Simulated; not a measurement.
The numbers below are computed, except where a source is named.
Ionisation ladder of dubnium, from Db to Db6+. Each ion is in the ground configuration listed by NIST, and IE = E(next ion) - E(this ion). Code: a radial shooting solver on a logarithmic mesh with Libxc functionals. Model: scalar-relativistic Kohn-Sham, BLYP, spin-polarised, spherical densities, point nucleus; open shells are filled with parallel spins first (spin-orbit coupling, left out, can overturn this in heavy ions).

Db: configuration [Rn] 5f14 6d3 7s2; E (hartree) -39521.2058; IE, Delta-SCF (eV) 6.915; -e(HOMO) (eV) 3.183; HOMO 6d up; <r> HOMO (bohr) 2.53; IE, NIST (eV) 6.8; kind theory; error (eV) +0.115
Db+: configuration [Rn] 5f14 6d2 7s2; E (hartree) -39520.9517; IE, Delta-SCF (eV) 16.334; -e(HOMO) (eV) 10.915; HOMO 6d up; <r> HOMO (bohr) 2.28; IE, NIST (eV) 14; kind theory; error (eV) +2.334
Db2+: configuration [Rn] 5f14 6d2 7s1; E (hartree) -39520.3514; IE, Delta-SCF (eV) 25.228; -e(HOMO) (eV) 19.193; HOMO 6d up; <r> HOMO (bohr) 2.17; IE, NIST (eV) 23; kind theory; error (eV) +2.128
Db3+: configuration [Rn] 5f14 6d2; E (hartree) -39519.4243; IE, Delta-SCF (eV) 33.095; -e(HOMO) (eV) 27.874; HOMO 6d up; <r> HOMO (bohr) 2.07; IE, NIST (eV) 33; kind theory; error (eV) +0.095
Db4+: configuration [Rn] 5f14 6d1; E (hartree) -39518.2081; IE, Delta-SCF (eV) 44.032; -e(HOMO) (eV) 38.469; HOMO 6d up; <r> HOMO (bohr) 1.96; IE, NIST (eV) 43; kind theory; error (eV) +1.032
Db5+: configuration [Rn] 5f14; E (hartree) -39516.5899; IE, Delta-SCF (eV) 86.537; -e(HOMO) (eV) 76.485; HOMO 5f; <r> HOMO (bohr) 0.888; IE, NIST (eV) 86; kind theory; error (eV) +0.537
Db6+: configuration [Rn] 5f13; E (hartree) -39513.4098; IE, Delta-SCF (eV) 107.22; -e(HOMO) (eV) 96.668; HOMO 5f down; <r> HOMO (bohr) 0.868; IE, NIST (eV) 99; kind theory; error (eV) +8.3

Reference values: NIST Atomic Spectra Database (exp. = measured, semi-emp. = semi-empirical, theory = theoretical value adopted there). Errors are taken from the NIST values before rounding. The ionisation energy per charge of the ion left behind rises most, in proportion, at Db5+ ([Rn] 5f14), from 8.806 to 14.423 eV. Open shells are spherical and high-spin; term and fine-structure splittings are not resolved. Spin-orbit splitting is averaged out at the scalar-relativistic level.

Cost: 8 timed runs behind this needed 0.48 to 5.2 s of wall time each (median 0.52 s), on one thread (processor not recorded).
